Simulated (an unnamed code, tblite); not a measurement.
Cost and result up the ladder for AlCl2(vinyl) (C2H3AlCl2) (8 atoms). Total charge 0; singlet. Geometry: PBE0-D4/def2-SVP.

```
atom    x (Å)    y (Å)    z (Å)
 Al1   0.1317  -0.3468   1.3615
 Cl2  -0.9264  -0.2850   3.1680
 Cl3   2.0605  -1.1718   1.3828
  C4  -0.5963   0.3171  -0.2895
  C5   0.1062   0.2597  -1.4320
  H6  -1.6024   0.7554  -0.3322
  H7   1.1180  -0.1619  -1.4745
  H8  -0.2913   0.6333  -2.3841
```

The unnamed code on 4 threads of Arm Neoverse V2 on a shared host; xTB runs through tblite on one thread. Times are rough, summed over both states, and most runs start from the orbitals of an earlier one. PBE0-D4/def2-TZVP serves as the yardstick here, not as an exact answer. The other state is a doublet.

The xTB rows come from tblite. HOMO above LUMO, or a gap near zero within one spin, warns that the state may not be the lowest or that an electron is smeared out.

Raw xTB energies of ions are shifted by several eV.

```tsv
level	functions	vertical IE (eV)	difference from PBE0-D4/def2-TZVP (eV)	remarks
GFN2-xTB	38	13.83	3.24	–
r2SCAN-D4/def2-TZVP (with forces)	191	10.37	-0.22	gap within one spin near zero (+1 doublet)
PBE0-D4/def2-TZVP	191	10.59	0.00	–
PBE-D4/def2-TZVP	191	10.23	-0.36	gap within one spin near zero (+1 doublet)
GFN1-xTB	41	14.76	4.16	–
```

Question: Estimate how long each takes.

Answer: PBE-D4/def2-TZVP 8.1 s; PBE0-D4/def2-TZVP 14 s; r2SCAN-D4/def2-TZVP (with forces) 23 s. On shared hardware such times vary by a factor of up to 3.
